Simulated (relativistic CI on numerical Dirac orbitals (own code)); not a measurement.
## Energy levels of Fr16+

These numbers are calculated, not measured: Dirac-Coulomb-Breit CI, KLI orbitals optimised for each configuration, model QED (radiative potential, 1s self-energy scaled to tabulated hydrogen-like ionisation energies), unscaled Slater integrals (own radial code, finite nucleus).

Configuration list (outside the closed core [Kr] 4d10): 4f¹⁴5s²5p⁶5d³, 4f¹⁴5s²5p⁶5d²5f, 4f¹⁴5s²5p⁵5d⁴, 4f¹⁴5s²5p⁶5d²6s, 4f¹⁴5s²5p⁶5d²5g, 4f¹⁴5s²5p⁶5d²6p, 4f¹⁴5s5p⁶5d⁴, 4f¹⁴5s²5p⁵5d³5f, 4f¹⁴5s²5p⁶5d5f6s, 4f¹⁴5s²5p⁶5d6s6p, 4f¹⁴5s²5p⁶5d²6d, 4f¹⁴5s²5p⁵5d³5g, 4f¹⁴5s5p⁶5d³5f, 4f¹⁴5s²5p⁵5d³6s, 4f¹⁴5s²5p⁶5d²7s, 4f¹⁴5s²5p⁶5d²6f, 4f¹⁴5s²5p⁶5d²7p, 4f¹⁴5s²5p⁶5d5f5g, 4f¹⁴5s²5p⁶5d5g6p, 4f¹⁴5s²5p⁶5d²7d, 4f¹³5s²5p⁶5d⁴, 4f¹⁴5s²5p⁶5d²8s, 4f¹⁴5s²5p⁶5d²8p, 4f¹⁴5s²5p⁶5d5f², 4f¹⁴5s²5p⁶5f³, 4f¹⁴5s²5p⁶5f²6s, 4f¹⁴5s²5p⁶5f²5g, 4f¹⁴5s²5p⁶5f²6p, 4f¹⁴5s²5p⁶5d6s², 4f¹⁴5s²5p⁶5f6s², 4f¹⁴5s²5p⁶5g6s², 4f¹⁴5s²5p⁶6s²6p, 4f¹⁴5s²5p⁶5d5f6p, 4f¹⁴5s²5p⁶5f6s6p, 4f¹⁴5s²5p⁶5f5g6p, 4f¹⁴5s²5p⁶5f6p², 4f¹⁴5s²5p⁶5d5g², 4f¹⁴5s²5p⁶5f5g², 4f¹⁴5s²5p⁶5g²6s, 4f¹⁴5s²5p⁶5g³, 4f¹⁴5s²5p⁶5g²6p, 4f¹⁴5s²5p⁶5d6p², 4f¹⁴5s²5p⁶6s6p², 4f¹⁴5s²5p⁶5g6p², 4f¹⁴5s²5p⁶6p³, 4f¹⁴5p⁶5d⁵, 4f¹⁴5p⁵5d⁶, 4f¹⁴5s²5p⁶5d5g6s, 4f¹⁴5s²5p⁶5f5g6s, 4f¹⁴5s²5p⁶5g6s6p, 4f¹⁴5s5p⁶5d²6s², 4f¹⁴5s5p⁶5d5f6s², 4f¹⁴5s5p⁶5d5g6s², 4f¹⁴5s5p⁶5d6s²6p. Double excitations out of closed p, d and f shells are left out; levels of such configurations are missing from the list, as are those of other unlisted configurations, and high levels can miss mixing partners. These lack a partner that the ground configuration has and come out too high: 4f¹⁴5s²5p⁵5d³5f, 4f¹⁴5s²5p⁶5d²6d, 4f¹⁴5s²5p⁵5d³5g, 4f¹⁴5s5p⁶5d³5f, 4f¹⁴5s²5p⁵5d³6s.

The lowest level is 4f¹⁴5s²5p⁶5d³ ⁴F3/2, with 58 % of that term; Hund's rules for 4f¹⁴5s²5p⁶5d³ give ⁴F with J = 3/2, in agreement.

```
No.  Configuration  Term     J  E (cm⁻¹)   %          jj configuration (%)
  1  4f¹⁴5s²5p⁶5d³    ⁴F   3/2         0  58                  5d3/2^3 (92)
  2  4f¹⁴5s²5p⁶5d³    ⁴F   5/2     38968  87            5d3/2^2 5d5/2 (96)
  3  4f¹⁴5s²5p⁶5d³    ⁴P   3/2     50271  41            5d3/2^2 5d5/2 (94)
  4  4f¹⁴5s²5p⁶5d³    ⁴F   7/2     53735  48            5d3/2^2 5d5/2 (88)
  5  4f¹⁴5s²5p⁶5d³    ²G   9/2     56500  42            5d3/2^2 5d5/2 (95)
  6  4f¹⁴5s²5p⁶5d³    ⁴P   1/2     57761  62            5d3/2^2 5d5/2 (98)
  7  4f¹⁴5s²5p⁶5d³    ⁴P   5/2     86697  62            5d3/2^2 5d5/2 (74)
  8  4f¹⁴5s²5p⁶5d³    ⁴F   7/2     94403  49            5d3/2 5d5/2^2 (92)
  9  4f¹⁴5s²5p⁶5d³    ⁴F   9/2     99996  53            5d3/2 5d5/2^2 (91)
 10  4f¹⁴5s²5p⁶5d³    ⁴P   3/2    108066  41            5d3/2 5d5/2^2 (97)
 11  4f¹⁴5s²5p⁶5d³    ²P   1/2    112295  62            5d3/2 5d5/2^2 (98)
 12  4f¹⁴5s²5p⁶5d³    ²H  11/2    115858  99            5d3/2 5d5/2^2 (99)
 13  4f¹⁴5s²5p⁶5d³    ²D   5/2    118460  56            5d3/2 5d5/2^2 (74)
 14  4f¹⁴5s²5p⁶5d³    ²F   5/2    126212  44            5d3/2 5d5/2^2 (93)
 15  4f¹⁴5s²5p⁶5d³    ²F   7/2    130334  85            5d3/2 5d5/2^2 (95)
 16  4f¹⁴5s²5p⁶5d³    ²G   9/2    153907  55                  5d5/2^3 (94)
 17  4f¹⁴5s²5p⁶5d³    ²D   3/2    154628  47            5d3/2 5d5/2^2 (60)
 18  4f¹⁴5s²5p⁶5d³    ²D   3/2    180905  76                  5d5/2^3 (61)
 19  4f¹⁴5s²5p⁶5d³    ²D   5/2    195851  67                  5d5/2^3 (88)
 20     5p⁵5d⁴(3P)   ⁴P°   3/2    664047  21          5p3/2^3 5d3/2^4 (82)
 21      5d²(3F)6s    ⁴F   3/2    671778  81               5d3/2^2 6s (97)
 22      5d²(3F)6s    ⁴F   5/2    676971  46               5d3/2^2 6s (97)
 23     5p⁵5d⁴(5D)   ⁶D°   5/2    687990  42    5p3/2^3 5d3/2^3 5d5/2 (83)
 24     5p⁵5d⁴(5D)   ⁶D°   7/2    698269  44    5p3/2^3 5d3/2^3 5d5/2 (61)
 25     5p⁵5d⁴(5D)   ⁶D°   9/2    703911  30    5p3/2^3 5d3/2^3 5d5/2 (68)
 26     5p⁵5d⁴(5D)   ⁶D°   1/2    704993  34    5p3/2^3 5d3/2^3 5d5/2 (87)
 27      5d²(3P)6s    ⁴P   1/2    706038  64               5d3/2^2 6s (93)
 28     5p⁵5d⁴(3P)   ²D°   3/2    712584  26    5p3/2^3 5d3/2^3 5d5/2 (84)
 29     5p⁵5d⁴(3F)   ⁴G°  11/2    720236  38    5p3/2^3 5d3/2^3 5d5/2 (81)
 30     5p⁵5d⁴(1G)   ²G°   7/2    721426  23    5p3/2^3 5d3/2^3 5d5/2 (87)
 31      5d²(3F)6s    ⁴F   7/2    721533  86           5d3/2 5d5/2 6s (99)
 32      5d²(3F)6s    ⁴F   5/2    726039  51           5d3/2 5d5/2 6s (97)
 33     5p⁵5d⁴(3F)   ⁴D°   3/2    728378  24    5p3/2^3 5d3/2^3 5d5/2 (70)
 34     5p⁵5d⁴(5D)   ⁴F°   5/2    730111  33    5p3/2^3 5d3/2^3 5d5/2 (84)
 35     5p⁵5d⁴(3F)   ⁴D°   5/2    737100  29    5p3/2^3 5d3/2^3 5d5/2 (66)
 36      5d²(3P)6s    ⁴P   5/2    738692  49           5d3/2 5d5/2 6s (99)
 37      5d²(3P)6s    ⁴P   3/2    738708  76           5d3/2 5d5/2 6s (98)
 38     5p⁵5d⁴(3H)   ⁴H°   9/2    740325  23  5p3/2^3 5d3/2^2 5d5/2^2 (55)
 39      5d²(3F)6s    ⁴F   9/2    741440  53           5d3/2 5d5/2 6s (88)
 40     5p⁵5d⁴(3F)   ⁴F°   7/2    744945  25  5p3/2^3 5d3/2^2 5d5/2^2 (59)
 41      5d²(3P)6s    ²P   3/2    746083  46           5d3/2 5d5/2 6s (96)
 42     5p⁵5d⁴(3H)   ⁴G°   5/2    747683  38    5p3/2^3 5d3/2^3 5d5/2 (42)
 43      5d²(1G)6s    ²G   7/2    748043  60           5d3/2 5d5/2 6s (96)
 44     5p⁵5d⁴(3G)   ⁴F°   3/2    748779  20  5p3/2^3 5d3/2^2 5d5/2^2 (80)
 45     5p⁵5d⁴(5D)   ⁴F°   9/2    748806  28    5p3/2^3 5d3/2^3 5d5/2 (57)
 46     5p⁵5d⁴(5D)   ⁴F°   7/2    749692  30    5p3/2^3 5d3/2^3 5d5/2 (54)
 47      5d²(3P)6s    ²P   1/2    750889  75           5d3/2 5d5/2 6s (97)
 48     5p⁵5d⁴(3F)   ⁴D°   1/2    751332  43  5p3/2^3 5d3/2^2 5d5/2^2 (92)
 49     5p⁵5d⁴(3H)   ⁴H°  11/2    754310  31  5p3/2^3 5d3/2^2 5d5/2^2 (85)
 50     5p⁵5d⁴(3D)   ⁴D°   7/2    759969  37  5p3/2^3 5d3/2^2 5d5/2^2 (86)
 51     5p⁵5d⁴(3D)   ⁴D°   5/2    762702  34  5p3/2^3 5d3/2^2 5d5/2^2 (82)
 52     5p⁵5d⁴(3D)   ⁴P°   3/2    764278  30  5p3/2^3 5d3/2^2 5d5/2^2 (82)
 53     5p⁵5d⁴(3G)   ⁴H°  13/2    764666  51  5p3/2^3 5d3/2^2 5d5/2^2 (94)
 54     5p⁵5d⁴(3F)   ⁴F°   5/2    765924  24  5p3/2^3 5d3/2^2 5d5/2^2 (62)
 55     5p⁵5d⁴(3H)   ⁴H°   9/2    766416  24  5p3/2^3 5d3/2^2 5d5/2^2 (82)
 56     5p⁵5d⁴(3F)   ⁴G°  11/2    768009  31  5p3/2^3 5d3/2^2 5d5/2^2 (81)
 57     5p⁵5d⁴(3H)   ⁴G°   7/2    768031  31  5p3/2^3 5d3/2^2 5d5/2^2 (81)
 58     5p⁵5d⁴(3F)   ⁴D°   1/2    770650  23    5p3/2^3 5d3/2^3 5d5/2 (62)
 59     5p⁵5d⁴(3G)   ⁴F°   3/2    771169  22    5p3/2^3 5d3/2^3 5d5/2 (43)
 60     5p⁵5d⁴(3D)   ⁴P°   5/2    772151  26  5p3/2^3 5d3/2^2 5d5/2^2 (76)
 61     5p⁵5d⁴(1G)   ²G°   9/2    773492  31  5p3/2^3 5d3/2^2 5d5/2^2 (87)
 62     5p⁵5d⁴(3H)   ⁴I°  15/2    773920  62  5p3/2^3 5d3/2^2 5d5/2^2 (94)
 63     5p⁵5d⁴(3P)   ⁴D°   7/2    778054  30  5p3/2^3 5d3/2^2 5d5/2^2 (72)
 64     5p⁵5d⁴(1G)   ²H°  11/2    780708  42  5p3/2^3 5d3/2^2 5d5/2^2 (81)
 65     5p⁵5d⁴(3G)   ⁴G°   9/2    783051  28  5p3/2^3 5d3/2^2 5d5/2^2 (67)
 66      5d²(1G)6s    ²G   9/2    784462  53               5d5/2^2 6s (88)
 67     5p⁵5d⁴(1G)   ²F°   5/2    784750  42  5p3/2^3 5d3/2^2 5d5/2^2 (82)
 68     5p⁵5d⁴(3H)   ⁴G°   7/2    788916  26  5p3/2^3 5d3/2^2 5d5/2^2 (71)
 69     5p⁵5d⁴(3H)   ²I°  13/2    791333  49  5p3/2^3 5d3/2^2 5d5/2^2 (94)
 70      5d²(3F)6s    ²F   7/2    791607  50               5d5/2^2 6s (95)
```

Energies count from the lowest computed level; ° marks odd parity. Percentages are summed over parent terms; the parents shown are those of the largest component, closed shells are left out there. Filled j subshells are mostly left out of the jj labels.

The mean weight of the leading LS term, summed over parents, in these 70 levels is 45 %, and that of the leading jj configuration (from the same eigenvectors) 83 %, so jj coupling describes them better and the LS labels are nominal.

At this charge energies of transitions that change n are usually good to better than 1 %, and those within a shell (Δn = 0) to a few per cent. Terms inside the open d or f shell come out 10 to 20 % too wide with unscaled integrals.

LS names give the leading component of a level, which can be under half, so a name can repeat, a term be missing and a line seem to break the LS rules.

The run behind this took 14 s of wall time on one thread of Intel Xeon Platinum 8259CL (Skylake/Cascade Lake). The host was shared with other jobs, which can slow a run.
